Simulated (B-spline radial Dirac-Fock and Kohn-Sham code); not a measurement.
## Electron momentum distribution of Ra³⁵⁺: Compton profiles

System: radium as Ra³⁵⁺, [Kr] 4d10 4f7.

The run's input, task.json:

```json
{"items": [{
  "Z": 88,
  "q": 35,
  "cfg": [[1, 0, 2], [2, 0, 2], [2, 1, 6], [3, 0, 2], [3, 1, 6], [3, 2, 10], [4, 0, 2], [4, 1, 6], [4, 2, 10], [4, 3, 7]],
  "A": 226,
  "rrms": 5.7211,
  "do": ["scatter"],
  "s": [0.0, 0.1, 0.12, 0.14, 0.18, 0.21, 0.26, 0.31, 0.38, 0.45, 0.55, 0.66, 0.8, 0.97, 1.18, 1.42, 1.72, 2.09, 2.52, 3.05, 3.69, 4.47, 5.41],
  "pz": [0, 0.1, 0.2, 0.3, 0.4, 0.5, 0.6, 0.8, 1.0, 1.2, 1.4, 1.6, 1.8, 2.0, 2.5, 3.0, 4.0, 5.0, 7.0, 10.0, 15.0, 20.0, 30.0, 40.0, 60.0, 100.0],
  "hv_scatter": [1000, 5000, 17479.3, 20000, 30000, 50000, 200000, 1000000]
}]}
```

Command: `python xray_run.py task.json out`

Calculated with a radial atomic solver, using the impulse approximation on Dirac-Fock densities. pz is in atomic units of momentum; subshell profiles are per electron, for a selection of subshells; open shells are spread over both j values by their weights.

```tsv
pz	J total	J 2s1/2	J 4p1/2	J 4p3/2	J 4f7/2
0	2.391	0.0285	0.0740	0.0795	0.0455
0.5	2.386	0.0284	0.0740	0.0795	0.0455
0.6	2.384	0.0284	0.0740	0.0795	0.0455
0.8	2.378	0.0284	0.0739	0.0795	0.0455
1	2.370	0.0284	0.0739	0.0794	0.0455
1.2	2.361	0.0283	0.0737	0.0792	0.0455
1.4	2.350	0.0283	0.0736	0.0790	0.0455
1.6	2.338	0.0282	0.0733	0.0786	0.0455
1.8	2.323	0.0281	0.0729	0.0780	0.0455
2	2.307	0.0281	0.0724	0.0773	0.0455
2.5	2.258	0.0279	0.0705	0.0747	0.0455
3	2.197	0.0276	0.0675	0.0706	0.0455
4	2.039	0.0270	0.0581	0.0584	0.0451
5	1.842	0.0261	0.0456	0.0432	0.0441
7	1.406	0.0241	0.0213	0.0177	0.0385
10	0.8890	0.0204	0.00659	0.00670	0.0239
15	0.4732	0.0137	0.00517	0.00501	0.00696
20	0.2791	0.00805	0.00224	0.00157	0.00174
30	0.1130	0.00219	0.000350	0.000441	0.000124
40	0.05388	0.000815	0.000316	0.000350	1.24e-05
60	0.01755	0.000670	0.000128	9.04e-05	< 1e-6
100	0.004019	0.000300	1.50e-05	5.95e-06	< 1e-6
```

J(0) = 2.391. The 4d5/2 subshell gives the largest part, 15 %.

Mean momentum ⟨p⟩ by subshell (a.u.): 1s1/2 102, 2s1/2 36.5, 2p1/2 47.5, 2p3/2 39.2, 3s1/2 18.3, 3p1/2 21.8, 3p3/2 19.3, 3d3/2 23.2, 3d5/2 22.4, 4s1/2 10.2, 4p1/2 11.5, 4p3/2 10.5, 4d3/2 11.9, 4d5/2 11.6, 4f5/2 12.8, 4f7/2 12.7.
